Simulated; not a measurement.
Harmonic frequencies (cm⁻¹) at PBE0-D4/def2-TZVP from the program: 103, 125, 161, 182, 346, 448, 537, 647, 676, 792, 886, 988, 1049, 1140, 1172, 1329, 1444, 1482, 1484, 1546, 1853, 1890, 2550, 3036, 3092, 3152, 3590.

Each molecule was computed in one conformer, which needn't be the lowest.

Q: Which molecule is it?
A. `CB[NH][AlH2]`
B. `[BH2][Al]([CH3])[NH2]`
C. `[CH3][AlH][BH]N`
D. `CN[BH][AlH2]`

A: D.

Wall-clock times of runs on species here: PBE0-D4/def2-TZVP vibrational analysis (4 runs), 2.2 to 4.4 min each. They ran on 2 threads of various Arm Neoverse and Intel Xeon processors. Shared hosts; development build.
